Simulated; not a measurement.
The table gives one normalised radial function P(r) = r R(r) of Fm4+ in [Rn] 5f10 (r in bohr). Calculated with a radial shooting solver on a logarithmic mesh with Libxc functionals: scalar-relativistic Kohn-Sham, PBEsol, spin-polarised, spherical densities, finite nucleus; open shells are filled with parallel spins first (spin-orbit coupling, left out, can overturn this in heavy ions); Fermi nuclear charge, rms radius 5.89 fm (estimated from 0.836 A^(1/3) + 0.57 fm).

r         P
0.001949   0.0002
0.002642   0.0005
0.00358    0.0012
0.004814   0.0026
0.006524   0.0057
0.008841   0.0122
0.01198    0.0258
0.01611    0.0519
0.02183    0.1019
0.02959    0.1876
0.0401     0.3156
0.05435    0.4654
0.07307    0.5586
0.09903    0.4641
0.1342     0.0683
0.1819    -0.5025
0.2446    -0.7846
0.3314    -0.3534
0.4492     0.6204
0.6088     1.3170
0.825      1.2115
1.109      0.6700
1.503      0.2231
2.037      0.0423
2.761      0.0039
3.712      0.0002
5.031      0.0000
6.819      0.0000

Which n and l does it have? It may be an empty orbital.

Answer. n = 5, l = 2: the number of nodes gives n - l - 1 = 2, the rise at small r (about r^(l+1), flatter next to the nucleus through relativity) gives l, and the extent must fit the shell. The curve is that of 5d down; the table hardly tells the two spins apart. 5d down: eigenvalue -183.78 eV, 2 radial nodes at r = 0.139, 0.373 bohr, <r> = 0.739 bohr, 90 % of the charge inside 1.07 bohr.

The calculation behind this took 0.57 s on one thread (processor not recorded).
